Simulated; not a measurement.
Two structures of CH4InO−

Structure X: a singlet given by its coordinates. Structure Y: a singlet given by its coordinates. Both are isolated ions in the gas phase, relaxed with B3LYP-D3(BJ)/def2-SVPD.

X (Å):

```json
{"atom": "C", "x (Å)": "-1.3007", "y (Å)": "0.5810", "z (Å)": "0.0435"}
{"atom": "In", "x (Å)": "-1.3108", "y (Å)": "0.7881", "z (Å)": "-2.2419"}
{"atom": "O", "x (Å)": "-2.2264", "y (Å)": "0.3157", "z (Å)": "0.7961"}
{"atom": "H", "x (Å)": "-0.2891", "y (Å)": "0.7486", "z (Å)": "0.5608"}
{"atom": "H", "x (Å)": "-0.7368", "y (Å)": "2.4544", "z (Å)": "-2.5632"}
{"atom": "H", "x (Å)": "-0.1039", "y (Å)": "-0.4013", "z (Å)": "-2.8237"}
{"atom": "H", "x (Å)": "-2.9382", "y (Å)": "0.4872", "z (Å)": "-2.8960"}
```

Close contacts (Å): C1–In2 2.29, C1–O3 1.22, C1–H4 1.15, In2–H5 1.79, In2–H6 1.79, In2–H7 1.78.

Y (Å):

```yaml
atoms:
  - { symbol: C, position_ang: [-0.9228, 1.5261, -0.6106] }
  - { symbol: In, position_ang: [-1.7584, 0.2212, -2.2968] }
  - { symbol: O, position_ang: [-0.6966, 0.3753, -0.0220] }
  - { symbol: H, position_ang: [-1.7205, 2.1882, -0.2042] }
  - { symbol: H, position_ang: [-0.0553, 2.1204, -0.9766] }
  - { symbol: H, position_ang: [-0.5916, -0.8478, -3.1520] }
  - { symbol: H, position_ang: [-3.2327, -0.7404, -1.9266] }
```

Close contacts (Å): C1–In2 2.29, C1–O3 1.31, In2–O3 2.52, C1–H4 1.11, C1–H5 1.11, In2–H6 1.80, In2–H7 1.80.

Energies in hartree; the thermal terms are from B3LYP-D3(BJ)/def2-SVPD harmonic frequencies (ideal gas, rigid rotor, one conformer each, 298.15 K, 1 atm) and include the zero-point energy:

```
                               X           Y
E, CCSD(T)/def2-SVPD  −304.649385  −304.636155
    E, MP2/def2-SVPD  −304.596150  −304.586119
  E, MP2/def2-TZVPPD  −304.998833  −304.992557
   zero-point energy     0.032483     0.037587
        H(298 K) − E     0.039244     0.043968
        G(298 K) − E     0.002506     0.008332
```

Correct the CCSD(T) difference for the basis set by the MP2 change, then work out ΔE, ΔE₀, ΔH and ΔG for X → Y in kJ/mol (1 Eh = 2625.50 kJ/mol) and the equilibrium ratio [Y]/[X].

1. Differences Y − X: CCSD(T) +0.013230, MP2 in the small set +0.010031, MP2 in the large set +0.006276 Eh.
2. ΔE = +0.013230 + (+0.006276 − (+0.010031)) = +0.009475 Eh = +24.88 kJ/mol.
3. ΔE₀ = ΔE + ΔZPE = +0.009475 + (+0.005104) Eh = +38.28 kJ/mol.
4. ΔH = ΔE + (+0.004724) Eh = +37.28 kJ/mol.
5. ΔG = ΔE + (+0.005826) Eh = +40.17 kJ/mol, so ΔS = (ΔH − ΔG)/T = −9.7 J/(mol K).
6. kT = 0.9442 mEh, so K = [Y]/[X] = exp(−ΔG/kT) = exp(−16.21) ≈ 9.2 × 10^−8.

Structure X is favoured at this temperature. An error of 4 kJ/mol in ΔG would change K by a factor of 5. Large T1 diagnostics make the coupled-cluster value less sure. Mirror images and further conformers aren't counted.

Other levels gave ΔE = +26.7 (B3LYP-D3(BJ)/def2-SVPD); +96.4 (HF/def2-SVPD); +26.3 (MP2/def2-SVPD); +34.7 (CCSD(T)/def2-SVPD) kJ/mol. The correlated steps freeze 6 core orbitals; the filled d shell of In is correlated, in a basis made for valence electrons. Atoms past krypton carry core potentials in the def2 sets, without spin–orbit terms. Programs: an electronic-structure code.

Time and hardware: 10 timed runs behind this (inputs of 7 atoms) needed 3.3 to 73 s of wall time each (median 13 s), on 2 threads of Arm Neoverse V2. Launch command: `dft run input.yaml --threads 2 --pin off --max-ram 4350MiB --events-out events.jsonl --progress --plain --runs-dir runs`. The hosts were shared with other jobs. The program was a development build.
